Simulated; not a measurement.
One change: `O[SiH2]C[SiH](O)Cl` becomes `[OH][GeH2][CH2][SiH](O)Cl`.

PBE0-D4/def2-TZVP geometries, multiplicity 1. Each molecule was computed in one conformer, which needn't be the lowest.

Scalar relativity is left out up to krypton.

```json
{"property": "HOMO–LUMO gap (ωB97M-V/def2-TZVPP) / eV", "`O[SiH2]C[SiH](O)Cl`": "12.09"}
{"property": "LUMO energy (ωB97M-V/def2-TZVPP) / eV", "`O[SiH2]C[SiH](O)Cl`": "1.42"}
{"property": "size of the dipole moment (B3LYP/def2-TZVPP) / D", "`O[SiH2]C[SiH](O)Cl`": "3.11"}
{"property": "LUMO energy (PBE0/def2-TZVPP) / eV", "`O[SiH2]C[SiH](O)Cl`": "-0.14"}
{"property": "HOMO energy (PBE/def2-TZVPP) / eV", "`O[SiH2]C[SiH](O)Cl`": "-7.13"}
{"property": "HOMO–LUMO gap (B3LYP/def2-TZVPP) / eV", "`O[SiH2]C[SiH](O)Cl`": "7.83"}
```

**Question.** Give the same properties after the change, and the shifts. (An estimate is asked.)

**Answer.** The calculation gave: 
```csv
property,`[OH][GeH2][CH2][SiH](O)Cl`,shift
HOMO–LUMO gap (ωB97M-V/def2-TZVPP) / eV,11.99,-0.10
LUMO energy (ωB97M-V/def2-TZVPP) / eV,1.43,0.01
size of the dipole moment (B3LYP/def2-TZVPP) / D,4.39,1.28
LUMO energy (PBE0/def2-TZVPP) / eV,-0.24,-0.10
HOMO energy (PBE/def2-TZVPP) / eV,-6.98,0.15
HOMO–LUMO gap (B3LYP/def2-TZVPP) / eV,7.60,-0.23
```

With PBE0 the HOMO rises by 0.12 eV and the LUMO falls by 0.10 eV, so the gap narrows by about 0.22 eV. PBE moves the HOMO by 0.15 eV and ωB97M-V by 0.12 eV. Dipoles are sizes alone; their direction can turn.

B3LYP here is the variant with VWN-RPA as its local correlation; programs differ in this.

Positive LUMOs are unbound, so they and the gaps depend on the basis.

Wall-clock times of runs on species here (13 atoms): PBE0-D4/def2-TZVPP single point (2 runs), 4.5 to 8 s each; wB97M-V/def2-TZVPP single point (2 runs), 10 to 14 s each; PBE0-D4/def2-TZVP relaxation (2 runs), 42 to 74 s each. They ran on one NVIDIA H100 GPU, with 2 threads of AMD EPYC 7R13. The hosts and some GPUs were shared, and the program was a development build.
